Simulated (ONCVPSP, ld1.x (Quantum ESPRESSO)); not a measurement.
# Hardness and transferability of assorted potentials

Generated with ld1.x 7.5 (TM, RRKJ, ultrasoft, PAW), atompaw 4.2 or ONCVPSP 4.0.1. The cutoff is in Ry: for ld1.x and atompaw files where the sum of valence levels is converged to 10 mRy in a Bessel basis, for ONCV files where the hardest occupied wave has 1 mHa per electron of residual kinetic energy. The error is the largest all-electron minus pseudo excitation energy over each file’s own test configurations (ionisations up to +4, promotions, holes and added fractions of an electron), all of which were solved. The labels leave out finer settings (local radius, basis sizes, second energies), which also bear on the numbers. Spin-polarised tests are not counted. The rows are a selection from randomly drawn settings: files with unsolved tests, undetermined cutoffs or missed reference levels are left out.

A true bound ghost makes a file unfit for plane-wave use even where its test errors are small: the radial tests pick states by their node count and pass the ghost by.

```tsv
element	potential	cutoff (Ry)	largest error (meV)	bound ghosts
B	ONCV, PBE, scalar-relativistic, rc 1.70/2.25/1.80 (spd), local smoothed, core correction yes, reference 2s1.5 2p1.5, qcut 2.9/5.2/6.4, projectors 2/2/3	54	+217	none
Ti	ONCV, PBE, scalar-relativistic, rc 1.95/1.05/1.40 (spd), local smoothed, core correction no, reference 3s2 3p6 3d2 4s2, qcut 6.4/6.8/11.8, projectors 2/2/2	94	+8.1	none
Ni	ONCV, PBE, scalar-relativistic, rc 1.25/0.80/1.10 (spd), local smoothed, core correction yes, reference 3s2 3p6 3d7, qcut 8.3/8.6/16.9, projectors 2/2/1	274	+4.6	none
Br	ONCV, PBE, scalar-relativistic, rc 1.25/1.20/1.00 (spd), local smoothed, core correction yes, reference 3d10 4s2 4p5, qcut 4.2/6.3/13.3, projectors 2/2/2	473	-8.0	p
Nb	ONCV, LDA (Perdew-Wang 92), scalar-relativistic, rc 1.55/1.80/1.85 (spd), local smoothed, core correction no, reference 4s2 4p6 4d4 5p1, qcut 6.8/9.6/5.4, projectors 2/2/1	45	-39	none
W	ONCV, PW91, scalar-relativistic, rc 1.60/1.75/2.40 (spd), local smoothed, core correction yes, reference 5s2 5p6 5d4 6s2, qcut 8.9/7.9/7, projectors 2/1/2	51	-26	none
Fr	ONCV, LDA (Perdew-Wang 92), scalar-relativistic, rc 2.65/2.25/2.90 (spd), local smoothed, core correction yes, reference 6s2 6p6 7s0.5, qcut 3.9/3.4/3.4, projectors 2/1/2	14	+18	none
```

(1) Fill in the row for Am: TM semilocal, PBE, scalar-relativistic, rc 3.00/3.10/2.30 (spd), local p, core correction yes, reference 6d1 7s0 7p0.

## Answers

(1) cutoff 10 Ry, largest error -144 meV, bound ghosts: none.

Cost: 8 timed runs behind this needed 3.9 to 5.9 s of wall time each (median 5 s), on one thread (processor not recorded).
